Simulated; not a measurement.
Starting geometry of a relaxation: [HfF3]+, start shape: T-shaped.

```xyz
4

Hf    -0.6088     0.0000     0.0000
F     -0.6088     0.0000     2.4354
F     -0.6088     0.0000    -2.4354
F      1.8265     0.0000     0.0000
```
Charge +1, spin multiplicity 1.

Level of theory: B3LYP (VWN5)-D3(BJ)/def2-TZVP with def2 ECPs, restricted.

After 9 energy evaluations the energy has fallen by 195.8 kcal/mol and the intended bonds are there, in a shape that is trigonal planar. The end point (D3h): first-order saddle, 103i cm⁻¹. The lowest imaginary mode moves mainly F2, F3, F4.
Followed downhill from there, the structure relaxes by a further 4.01 kcal/mol and now the bonds are those of the previous point, in a shape that is pyramidal, angles summing to 326° (now against before: sorted bond angles differing by up to 11°). The end point (C3v): minimum.

Final geometry:
Bonds (Å): Hf1–F2 1.852, Hf1–F3 1.852, Hf1–F4 1.852; angles (°): F2–Hf1–F3 108.8, F2–Hf1–F4 108.8, F3–Hf1–F4 108.8.

Spin–orbit coupling is left out, which matters for heavy atoms. Bonds are judged by distance (1.2 times the sum of covalent radii, 1.32 for bridging hydrogen, 1.5 where pieces are held stiffly; atoms across a flat four-ring of two O, N, S or halogen bridges, and doubly bridged s-block atoms, are not joined).
